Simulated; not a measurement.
Problem. All-electron atom: Po66+ in [Ar] (the NIST ground configuration). Method: scalar-relativistic Kohn-Sham, exchange-only LDA, spin-polarised, spherical densities, point nucleus; computed with a radial shooting solver on a logarithmic mesh with Libxc functionals. Some entries of the table are withheld. Estimate them.

| orbital | occ. | eigenvalue (Ry) | <1/r> (bohr^-1) |
|---|---|---|---|
| 1s | 2 | -7244.150 | (1) |
| 2s | 2 | (2) | 24.95 |
| 2p | 6 | (3) | (4) |
| 3s | 2 | -634.4007 | (5) |
| 3p | 6 | -582.1737 | 8.957 |

Solution. 
(1) 1s <1/r> (bohr^-1): 105.3
(2) 2s eigenvalue (Ry): -1619.345
(3) 2p eigenvalue (Ry): -1439.343
(4) 2p <1/r> (bohr^-1): 21.70
(5) 3s <1/r> (bohr^-1): 9.885

The run behind this took 0.12 s of wall time on one thread (processor not recorded).
